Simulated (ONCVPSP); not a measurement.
Pseudopotential generation for manganese (Mn): ONCV, PBEsol, fully relativistic.

Mn (Z = 25), optimised norm-conserving Vanderbilt (ONCV), made with ONCVPSP 4.0.1 (PBEsol, fully relativistic). Core [Ne], reference 3s2 3p6 3d5 4s1.75 4p0.25. Waves: 3s+4s: rc 1.70 bohr, ncon 5, nbas 8, qcut 7.6 1/bohr, 3 projectors, debl 1 Ha; 3p+4p: rc 1.60 bohr, ncon 4, nbas 8, qcut 8 1/bohr, 2 projectors; 3d: rc 1.60 bohr, ncon 4, nbas 8, qcut 9.4 1/bohr, local. Local part: the d channel. Core correction: Teter function, fcfact 3, rcfact 1.55.

Open shells are filled in proportion to 2j + 1.

(1) Estimate the cutoffs (Ha) at which the residual kinetic energy of the hardest occupied pseudo-wave falls to 1 and 0.1 mHa per electron.

(2) What does a ghost test show?

(3) Which valence shell sets the plane-wave cutoff?

## Answers

(1) 36 Ha and 40 Ha.

(2) No bound ghost flagged; GHOST(+) flagged for s at 395.0 eV.

(3) 3d: 36 Ha for 1 mHa per electron, against 25 Ha for 3p.

Its largest configuration-test error is -547 meV (3s1 3p6 3d5 4s2 4p0). 1 of 4 tests not solved or not reliable.

Timing: the ONCVPSP run behind this needed 6.2 s on one thread (processor not recorded).
